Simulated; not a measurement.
**Which isomer of C2H2Ga gives these data?**

These gas-phase data were calculated for one isomer of C2H2Ga at B3LYP-D3(BJ)/6-311G** (harmonic, unscaled wavenumbers; equilibrium rotational constants with average atomic masses):

```
rotational constants            : 38.18, 4.944, 4.377 GHz
all wavenumbers above 1500 cm⁻¹ : 3181, 3136, 1645
```

Candidates:

(1) `[H]/[C]=[CH]\[Ga]`, a doublet
(2) `C=[C][Ga]`, a doublet

Which candidate do the data belong to? Where the bands don't settle it, estimate the moments of inertia from typical bond lengths.

Candidate (1). The rotational constants decide: (2) would give 293.9, 3.187, 3.153 GHz.

The same quantities for all candidates:

```
     rotational constants (GHz)  wavenumbers above 1500 cm⁻¹  E above the lowest, B3LYP-D3(BJ)/6-311G** (kcal/mol)
(1)         38.18, 4.944, 4.377             3181, 3136, 1645                                                   5.5
(2)         293.9, 3.187, 3.153             3078, 3027, 1674                                                   0.0
```

Harmonic stretches to hydrogen usually lie a few per cent above observed fundamentals. Open shells are spin-unrestricted. Programs: an electronic-structure code.

Cost: 4 timed runs behind this (inputs of 5 atoms) took 30 to 65 s of wall time each, on 2 threads of AMD EPYC 7R43 (Zen 3). Launch command: `dft run input.yaml --threads 2 --pin off --max-ram 4350MiB --events-out events.jsonl --progress --plain --runs-dir runs`. The hosts were shared, so the times are rough. The program was a development build.
